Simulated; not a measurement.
Kinetic energies: the exact non-interacting value of the Kohn-Sham orbitals and orbital-free approximations, as 100 (|E| - |E exact|)/|E exact|, negative where the magnitude is too small. Species: Hg [Hg]; Bi3+ [Hg]. Calculated with a radial shooting solver on a logarithmic mesh with Libxc functionals: non-relativistic Kohn-Sham, PBE, spin-polarised, spherical densities, point nucleus. Every spin shell is full or empty, so the densities are truly spherical. Functionals are evaluated on that one density, not self-consistently.

[
 {"functional": "exact (hartree)", "Hg": "18408.3", "Bi3+": "20093.0"},
 {"functional": "Thomas-Fermi", "Hg": "-4.62", "Bi3+": "-4.55"},
 {"functional": "von Weizsacker", "Hg": "-64.60", "Bi3+": "-65.03"},
 {"functional": "TF + vW", "Hg": "+30.78", "Bi3+": "+30.42"},
 {"functional": "TF + vW/9", "Hg": "-0.69", "Bi3+": "-0.67"},
 {"functional": "TF + vW/5", "Hg": "+2.46", "Bi3+": "+2.44"},
 {"functional": "LC94", "Hg": "+0.02", "Bi3+": "+0.03"},
 {"functional": "revAPBEK", "Hg": "+0.18", "Bi3+": "+0.19"},
 {"functional": "Perdew 92", "Hg": "-0.68", "Bi3+": "-0.66"},
 {"functional": "Thakkar", "Hg": "-0.78", "Bi3+": "-0.78"},
 {"functional": "Pearson", "Hg": "-0.84", "Bi3+": "-0.82"},
 {"functional": "LKT", "Hg": "+15.91", "Bi3+": "+15.70"},
 {"functional": "PG1", "Hg": "+12.40", "Bi3+": "+12.24"},
 {"functional": "DePristo-Kress", "Hg": "-0.20", "Bi3+": "-0.19"},
 {"functional": "Ernzerhof", "Hg": "-0.48", "Bi3+": "-0.46"}
]

Timing: of two timed runs behind this, the shorter needed 0.65 s of wall time and the longer 0.71 s, on one thread (processor not recorded).
